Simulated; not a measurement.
Coupled-cluster diagnostics for Ag₂F⁺ (the lowest singlet isomer of a short search).

Geometry of the singlet (r2SCAN-D4/def2-TZVP):

```xyz
3

Ag    0.9861    0.4689    1.7832
Ag   -0.9832   -0.4671   -1.7852
F    -0.0029   -0.0017    0.0021
```

In the def2 sets Ag takes a core potential; there is no spin–orbit coupling. Correlated methods freeze 1 core orbital; core or outer-core shells of Ag are correlated, in sets that lack core-valence functions. The structure comes from a short search, and lower isomers may exist.

Q: Estimate the CCSD(T) correlation energy, the shares of MP2 and (T), T1 and the reference's ⟨S²⟩ for: charge 1, singlet, own geometry in def2-TZVPP; and the rough time on 4 threads of Intel Xeon Platinum 8259CL on a shared host.

A: 
```csv
state,basis,correlation (eV),MP2 share (%),(T) share (%),T1,⟨S²⟩ (pure),wall time
"charge 1, singlet, own geometry",def2-TZVPP,-41.277,101.1,2.6,0.013,0.00 (0.00),13 s
```
Customary marks for T1 are 0.02 (closed shells), 0.045 (open shells) and about 0.05 (3d metals). T1 stays under 0.02 throughout.
